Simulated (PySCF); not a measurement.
Geometry:
| atom | x (Å) | y (Å) | z (Å) |
| --- | --- | --- | --- |
| B1 | 0.366 | 0.623 | -0.007 |
| C2 | 1.596 | 0.795 | -1.001 |
| H3 | 1.277 | 0.712 | -2.055 |
| H4 | 2.365 | 0.019 | -0.850 |
| H5 | 2.088 | 1.771 | -0.888 |
| C6 | -0.059 | 1.809 | 0.965 |
| H7 | -1.110 | 2.111 | 0.816 |
| H8 | 0.562 | 2.705 | 0.823 |
| H9 | 0.029 | 1.516 | 2.026 |
| N10 | -0.357 | -0.591 | 0.012 |
| C11 | -0.053 | -1.721 | -0.830 |
| C12 | -1.477 | -0.847 | 0.883 |
| H13 | 0.193 | -2.616 | -0.228 |
| H14 | 0.800 | -1.508 | -1.484 |
| H15 | -0.915 | -1.988 | -1.469 |
| H16 | -1.703 | 0.028 | 1.503 |
| H17 | -2.385 | -1.100 | 0.304 |
| H18 | -1.274 | -1.700 | 1.557 |

Theoretical values (PySCF 2.14.0 with density-fitted response routines): coordinates at the PBE0-D3(BJ)/def2-SVP level, NMR shieldings at B3LYP/pcSseg-1/GIAO. In vacuum, no relativistic terms, one averaged value for each set of equivalent atoms, one computed conformer.

Chemical shifts δ = σref − σ; 13C (σ = 179.24 ppm), 1H (σ = 31.38 ppm) against TMS; 11B (σ = 97.83 ppm) vs BF3·OEt2; 15N (σ = 263.54 ppm) against NH3, all at this level.

```tsv
atoms	nucleus	count	δ (ppm)
C11/C12	13C	2	40.5
H3/H4/H5/H7/H8/H9	1H	6	?
C2/C6	13C	2	6.4
B1	11B	1	46.1
H13/H14/H15/H16/H17/H18	1H	6	2.67
N10	15N	1	?
```

Task: Complete the table.

Result: 
- H3/H4/H5/H7/H8/H9: 0.42 ppm, hydrogen on a carbon bonded to B
- N10: 123.5 ppm, nitrogen bonded to 2 C, B

A carbon bonded to boron is broadened by the quadrupolar boron nucleus and is often missing from a measured spectrum. Shifts are as computed. Against solution values, carbons near 30 ppm lie about +2 ppm off and those near 130 ppm about +6 ppm. Of 1309 compounds with measured shifts, 239 miss one by over three times the rms of a fit or turn the order of signals round; such compounds aren't used in these exercises. Experimental scales use liquid or dissolved standards, which lie at an offset from isolated NH3 (liquid NH3: subtract about 20 ppm).

The B3LYP/pcSseg-1 NMR shielding run behind this (18 atoms in its input) took 16 s of wall time on one thread of Arm Neoverse V1, with a peak memory of 0.9 GiB. The host was shared, so the time is rough.
